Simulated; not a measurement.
Basis-set extrapolation for C$_{2}$H$_{4}$F$_{2}$OSi, SMILES `F[C@@H]1CO[Si@H]1F` (PBE0-D4/def2-TZVP geometry, frozen core, the Gaussian-basis code of the program). Multiplicity 1, RHF reference.

|  | def2-TZVPP | def2-QZVPP |
| --- | --- | --- |
| HF | -640.976344 | -641.001918 |
| MP2 correlation | -1.171491 | -1.270026 |
| CCSD(T) correlation | -1.239625 | not run |

Energies in hartree. Use E(X) = E(∞) + A·exp(−7.88·√X) for Hartree–Fock and E(X) = E(∞) + B·X^(−2.97) for correlation, with X = 3 and 4, and add CCSD(T) minus MP2 of the smaller set to the MP2 limit.

**Question.** What is the CCSD(T) energy at the basis-set limit?

**Answer.** HF limit: -641.001918 + (-0.025574) × 0.13774 = -641.00544. MP2 limit: -1.270026 + (-0.098535) × 0.74074 = -1.34301. Higher-order term: -1.239625 − (-1.171491) = -0.06813. Total: -642.41658 hartree, 125.9 kcal/mol below CCSD(T)/def2-TZVPP.

Wall times of runs on this molecule (10 atoms): PBE0-D4/def2-TZVPP single point, 2 s; CCSD(T)/def2-TZVPP single point, 1.8 min. They ran on 4 threads of Intel Xeon Platinum 8488C. The hosts were shared with other jobs. The program was a development build.
